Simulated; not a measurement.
The lutetium ion Lu+, 70 electrons, occupied as [Kr] 4d10 4f14 5s2 5p5.5 6s2 7s0.5 (fractional occupations, a model configuration). All-electron calculation, scalar-relativistic Kohn-Sham, LDA (Slater exchange, Perdew-Wang correlation), spin-polarised, spherical densities, point nucleus; open shells are filled with parallel spins first (spin-orbit coupling, left out, can overturn this in heavy ions). Program: a radial shooting solver on a logarithmic mesh with Libxc functionals.

Local quantities along the radius. ELF = 1/(1 + alpha^2) is the electron localisation function; alpha = (tau - tau_W)/tau_unif compares the Pauli kinetic energy density with that of the uniform gas (summed over spins). tau is taken from the large components.

```
   r/bohr * ELF (the largest magnitude, 1, reaches the edge; | marks zero)
0.0009797 |                                                      *
  0.00136 |                                                      *
 0.001888 |                                                      *
 0.002621 |                                                      *
 0.003667 |                                                      *
 0.005091 |                                                      *
 0.007067 |                                                      *
 0.009811 |                                                     *
  0.01362 |                                                *
  0.01891 |                                 *
  0.02625 |                  *
  0.03643 |                       *
  0.05058 |                                      *
  0.07077 |                                    *
  0.09825 |                   *
   0.1364 |                           *
   0.1893 |                                       *
   0.2628 |                  *
   0.3648 |                       *
   0.5065 |                                      *
   0.7031 |                         *
    0.976 |                    *
    1.366 |                            *
    1.896 |            *
    2.632 |           *
    3.654 |                             *
    5.072 | *
    7.041 |                                       *
    9.774 |                                                      *
    13.57 |                                                      *
```

On this mesh the ELF has minima near r = 0.026, 0.12, 0.31, 0.83, 2.2, 5.1 bohr, which separate the shells, and maxima near 0.060 (0.74), 0.19 (0.73), 0.51 (0.71), 1.4 (0.52), 3.7 (0.55).

Self-consistent cycle (total energy in hartree, residual of the potential): 1: -14541.74162, 1e+01; 2: -14552.07706, 4e+00; 3: -14553.54679, 8e-01; 4: -14553.34568, 1e+00; 5: -14553.56493, 4e-01; 6: -14553.59921, 2e-01; 7: -14553.59736, 2e-01; 8: -14553.60757, 1e-02; 9: -14553.60759, 1e-04; 10: -14553.60759, 7e-05; 11: -14553.60759, 2e-04; 12: -14553.60759, 2e-06; 13: -14553.60759, 1e-06; 14: -14553.60759, 8e-08; 15: -14553.60759, 5e-08; 16: -14553.60759, 2e-07; 17: -14553.60759, 2e-09.

Cost: the run behind this needed 0.34 s (wall time) on one thread of Arm Neoverse V2. The host was shared with other jobs, which can slow a run.
